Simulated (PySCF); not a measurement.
**Rn²⁺: ionisation energy**

Rn²⁺ [Xe] 4f14 5d10 6s2 6p4 (3P) → Rn³⁺ [Xe] 4f14 5d10 6s2 6p3 (4S), as a difference of total energies. Computed with PySCF 2.14 in def2-QZVPPD with the def2 core potential (60 electrons) (8s7p5d4f1g, 91 functions), with scalar relativity through the core potential. Correlated levels: valence: 5s2 5p6 5d10 frozen; valence and next inner shell: nothing frozen outside the core potential. The calculations carry no spin-orbit coupling.

```json
{"method": "UHF", "ionisation energy (eV)": "27.532"}
{"method": "LDA", "ionisation energy (eV)": "29.042"}
{"method": "PBE", "ionisation energy (eV)": "28.673"}
{"method": "PBE0", "ionisation energy (eV)": "28.680"}
{"method": "r2SCAN", "ionisation energy (eV)": "28.608"}
{"method": "wB97X", "ionisation energy (eV)": "28.919"}
{"method": "r2SCAN0", "ionisation energy (eV)": "28.649"}
{"method": "TPSSh", "ionisation energy (eV)": "28.642"}
{"method": "PW91", "ionisation energy (eV)": "28.760"}
{"method": "MP2 (valence)", "ionisation energy (eV)": "28.275"}
{"method": "SCS-MP2 (valence)", "ionisation energy (eV)": "28.362"}
{"method": "MP2 (valence and next inner shell)", "ionisation energy (eV)": "28.513"}
{"method": "SCS-MP2 (valence and next inner shell)", "ionisation energy (eV)": "28.523"}
```

Problem. How much does correlation contribute at MP2 (valence and next inner shell)?

Solution. 28.513 − (27.532) = 0.981 eV, measured against UHF.

Spin-orbit coupling is strong in these open shells (close to jj coupling). The scalar numbers leave it out and a first-order estimate fails, so it can dominate the gap to the real levels.

Errors of the correlated levels include the incompleteness of this basis and the frozen core.

For comparison: 29.4 ± 1 eV (semi-empirical (NIST evaluation); NIST Atomic Spectra Database, ionization energies).
